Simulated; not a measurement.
All-electron atom: N1.75+ in [He] 2s2 2p(up 1, down 0.25) (fractional occupations, a model configuration).

Calculated with a radial shooting solver on a logarithmic mesh with Libxc functionals: scalar-relativistic Kohn-Sham, r2SCAN, spin-polarised, spherical densities, finite nucleus; meta-GGA in the generalised Kohn-Sham scheme; Fermi nuclear charge, rms radius 2.5582 fm.

Energy parts (Ry):
| part | energy |
|---|---|
| total | -106.47709 |
| kinetic | 106.35119 |
| electron-nucleus | -239.74228 |
| Hartree | 38.63930 |
| exchange-correlation | -11.72530 |

Orbitals (lengths in bohr, moments of r in powers of bohr; <r^-3> diverges for s and p1/2; r(max) is where P^2 peaks; r(90%) holds 90 % of the orbital's charge):
orbital  occ.  eigenvalue (Ry)  r(90%)  r(max)  <1/r>  <r^-3>
1s up       1        -31.09175   0.410  0.1483  6.650       -
1s down     1        -31.03812   0.409  0.1482  6.660       -
2s up       1         -3.42625    1.85  0.9618  1.222       -
2s down     1         -3.26480    1.88  0.9715  1.199       -
2p up       1         -2.48550    1.92  0.8794  1.119   4.470
2p down  0.25         -2.31750    1.96  0.8977  1.098   4.302

The highest occupied level is 2p down at -31.531 eV. Summed over all electrons, <r^2> = 5.612 bohr^2, which gives a Langevin (diamagnetic) susceptibility term of -4.44 x 10^-6 cm^3/mol. The density falls to 0.001 e/bohr^3 at r = 2.75 bohr. Spin moment in Bohr magnetons: 0.75.

Timing: the run behind this took 0.1 s on one thread (processor not recorded).
